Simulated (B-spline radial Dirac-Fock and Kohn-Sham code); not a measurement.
# Auger decay of the M3 hole in At⁶⁺

System: astatine as At⁶⁺, configuration [Xe] 4f14 5d10 6s1.

These are calculated numbers from an atomic code on a B-spline grid; the model is independent-particle radiative and Coulomb Auger rates from relativistic LDA hole-state orbitals, with Dirac-Fock energies. Kinetic energies are configuration averages from the vacuum level; the two-hole energies are estimated from single-hole states.

| transition | kinetic energy (eV) | width (meV) | share (%) |
| --- | --- | --- | --- |
| M3-M5N5 | 4.74 | 951 | 9.2 |
| M3-M4N6 | 183.2 | 213 | 2.1 |
| M3-M4N7 | 188.2 | 309 | 3.0 |
| M3-M4O3 | 290.4 | 115 | 1.1 |
| M3-M5N6 | 302.5 | 2510 | 24.4 |
| M3-M5N7 | 310.5 | 3050 | 29.7 |
| M3-M5O1 | – | 250 | 2.4 |
| M3-M5O2 | 379.9 | 249 | 2.4 |
| M3-M5O3 | 411.5 | 292 | 2.8 |
| M3-M5O4 | 491.5 | 86.3 | 0.8 |
| M3-M5O5 | 496.1 | 127 | 1.2 |
| M3-N1N3 | 1497.1 | 74.1 | 0.7 |
| M3-N2N3 | 1633.2 | 92.9 | 0.9 |
| M3-N3N3 | 1780.8 | 120 | 1.2 |
| M3-N3N4 | 2007.9 | 180 | 1.7 |
| M3-N3N5 | 2038.1 | 233 | 2.3 |
| M3-N2N7 | 2190.8 | 57.6 | 0.6 |
| M3-N3N6 | 2333.2 | 167 | 1.6 |
| M3-N3N7 | 2340.4 | 191 | 1.9 |
| M3-N3O3 | 2436.8 | 41.2 | 0.4 |
| M3-N4N7 | 2566.2 | 52.1 | 0.5 |
| M3-N5N6 | 2587.8 | 42.7 | 0.4 |
| M3-N6N7 | 2891.8 | 188 | 1.8 |
| M3-N7N7 | 2898.9 | 74.7 | 0.7 |

A dash stands for an energy that rests on an unreliable hole state.

Coster-Kronig rates are the weakest part of this model and often come out 1.5 to 2.5 times too large. Channels within a few eV of threshold rest on estimated energies and may be closed in reality. The listed channels hold 94 % of the non-radiative rate. Summed by principal shells, of 10.3 eV in all: MMN 68.4 %, MNN 16.0 %, MMO 12.0 %, MNO 3.1 %, MMP 0.3 %.
